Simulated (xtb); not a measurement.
Someone meant to run xtb 6.7.1 with GFN2-xTB on F2, charge +1, doublet, geometry from GFN2-xTB (a state made from the parent by changing its charge; the spin is typed, not shown lowest).

Here is a job for xtb.
```
$ xtb mol.xyz --gfn 2 --chrg 1 --uhf 1 --alpb c2 --json

# file mol.xyz
2

F     -0.00000000    -0.00000000    -0.64677315
F      0.00000000     0.00000000     0.64677315
```

The log (banner, timings and long lists left out):

```
   ID    Z sym.   atoms
    1    9 F      1, 2

           -------------------------------------------------
          |                Calculation Setup                |
           -------------------------------------------------

########################################################################
[ERROR] Program stopped due to fatal error
-2- Could not setup defaults
-1- solv_model_loadInternalParam: solvent: 'c2' is not parametrized
########################################################################
```

### Question
What went wrong, and how is it mended?

### Answer
The solvent name is misspelt. The program stops before any SCF cycle: `-1- solv_model_loadInternalParam: solvent: 'c2' is not parametrized`. Mend: a solvent from the ALPB list, or none as in the mended run.
```diff
-$ xtb mol.xyz --gfn 2 --chrg 1 --uhf 1 --alpb c2 --json
+$ xtb mol.xyz --gfn 2 --chrg 1 --uhf 1 --json
```
The mended run converges to -8.53807 Eh.
